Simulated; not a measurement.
Two structures of CH7FN2Si, singlet, reached by relaxing down either side of one saddle point (PBE0-D4/def2-TZVP). Energies are electronic, without zero-point energy. Basis: def2-TZVPP and def2-QZVPP; cores frozen in the correlated methods. Extrapolation: Hartree–Fock as exp(−7.88 √X), correlation as X^−2.97. First:

```
atom    x (Å)    y (Å)    z (Å)
  H1   0.8437  -1.5849  -1.0056
  N2   0.3863  -1.2819  -0.1525
  C3   0.0287   0.0111  -0.0412
 Si4  -0.8354   0.5643   1.5605
  N5   0.2276   0.8117  -1.0312
  H6   0.9146   0.1031  -2.2110
  F7   1.3393  -0.5991  -2.7620
  H8   0.3431  -1.9032   0.6319
  H9  -2.2854   0.2703   1.4502
 H10  -0.6159   2.0231   1.7030
 H11  -0.2710  -0.1749   2.7195
 H12  -0.0756   1.7606  -0.8616
```

Second:

H1  (1.110, -1.457, -1.544)
N2  (0.480, -1.232, -0.158)
C3  (0.035, -0.031, -0.023)
Si4  (-0.840, 0.561, 1.559)
N5  (0.131, 0.832, -1.052)
H6  (0.592, 0.521, -1.901)
F7  (1.430, -1.292, -2.464)
H8  (0.361, -1.811, 0.662)
H9  (-2.305, 0.395, 1.390)
H10  (-0.533, 1.996, 1.799)
H11  (-0.353, -0.280, 2.678)
H12  (-0.108, 1.798, -0.946)
(Å)

(1) Which bonds change from the first to the second?

(2) Give the saddle point's structure and its height above each. (To be estimated.)

T1 diagnostic: at most 0.016.

Answers

(1) CH₆N₂Si ([NH][C]([NH2])[SiH3]) + HF → CH₆N₂Si ([NH][C]([NH2])[SiH3]) + HF; bonds formed: H1–F7, N5–H6; bonds broken: H1–N2, H6–F7.

(2) Computed: 7.69 kcal/mol above the first and 7.69 kcal/mol above the second (CCSD(T) at an estimated basis limit (MP2 extrapolated from triple and quadruple zeta, plus CCSD(T) − MP2 in triple zeta)).
```tsv
atom	x (Å)	y (Å)	z (Å)
H1	0.9761	-1.3878	-1.1708
N2	0.5309	-1.2285	-0.1684
C3	0.0427	-0.0132	-0.0518
Si4	-0.8253	0.5542	1.5395
N5	0.1519	0.7744	-1.0995
H6	0.6622	0.2620	-1.9360
F7	1.2795	-0.8895	-2.4304
H8	0.4925	-1.8666	0.6054
H9	-2.2897	0.5041	1.3146
H10	-0.4028	1.9442	1.8357
H11	-0.4335	-0.3725	2.6285
H12	-0.1847	1.7194	-1.0669
```

Labels in which every atom is bracketed show which atoms are joined, not bond orders.

For scale, one of the runs: CCSD(T)/def2-TZVPP, 264 basis functions, launched by `dft run in.yaml --threads 8 --pin off --events-out ev --progress --plain --max-ram 19148MiB`. The run took 24 s on 8 CPU threads of an Intel Xeon 6975P-C (shared host), with 7.3 GiB of host memory at its peak.
